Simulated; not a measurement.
Two structures of C$_{2}$H$_{7}$AlS, singlet, reached by relaxing down either side of one saddle point (PBE0-D4/def2-TZVP). Energies are electronic, without zero-point energy. Computed with an electronic-structure code (basis: def2-TZVPP and def2-QZVPP); correlated methods freeze the cores. Extrapolation: Hartree–Fock as exp(−7.88 √X), correlation as X^−2.97. First:

Al1  (-0.974, 1.014, 0.233)
C2  (0.540, -0.169, -0.138)
C3  (0.251, -1.665, -0.013)
S4  (-0.737, 3.186, 0.085)
H5  (0.558, 3.113, -0.269)
H6  (-2.421, 0.520, 0.650)
H7  (0.908, 0.067, -1.145)
H8  (1.360, 0.120, 0.533)
H9  (-0.538, -1.984, -0.699)
H10  (-0.082, -1.930, 0.994)
H11  (1.135, -2.272, -0.232)
(Å)

Second:

```
11
angstrom
Al -1.4986 1.3764 0.5838
C 1.1007 -0.0807 0.1145
C 0.0867 -1.0415 -0.4814
S -1.9311 2.3938 -1.0888
H 0.8230 0.9730 -0.0474
H -1.3401 0.7219 2.0015
H 2.0718 -0.1881 -0.3734
H 1.2445 -0.2418 1.1849
H -0.1117 -0.8168 -1.5301
H -0.8806 -1.0223 0.0423
H 0.4351 -2.0738 -0.4058
```

Q: Which bonds change from the first to the second?

A: C₂H₇AlS ([CH3][CH2][AlH][SH]) → AlHS ([AlH][S]) + C₂H₆ (CC); bonds formed: C2–H5; bonds broken: Al1–C2, S4–H5.

Q: Give the saddle point's structure and its height above each. (To be estimated.)

A: By the calculation: 44.43 kcal/mol above the first and 26.45 kcal/mol above the second (CCSD(T) at an estimated basis limit (MP2 extrapolated from triple and quadruple zeta, plus CCSD(T) − MP2 in triple zeta)).
```xyz
11
angstrom
Al -1.0220 1.1674 0.6665
C 0.6974 0.0798 0.1169
C 0.1374 -1.2383 -0.4122
S -0.8956 2.6080 -0.8182
H 0.2231 1.2765 -0.5238
H -1.7447 0.5001 1.8949
H 1.6094 0.3550 -0.4238
H 1.0315 0.0059 1.1638
H -0.1858 -1.1288 -1.4500
H -0.7284 -1.5842 0.1632
H 0.8777 -2.0415 -0.3772
```

The T1 diagnostic stays at or below 0.017.

Labels in which every atom is bracketed show which atoms are joined, not bond orders.

For scale, one of the runs: CCSD(T)/def2-TZVPP, 244 basis functions, launched by `dft run in.yaml --threads 4 --pin off --events-out ev --progress --plain --max-ram 9574MiB`. Hardware: 4 CPU threads of an Intel Xeon, shared host. Wall time 98 s; peak host memory 4.5 GiB.
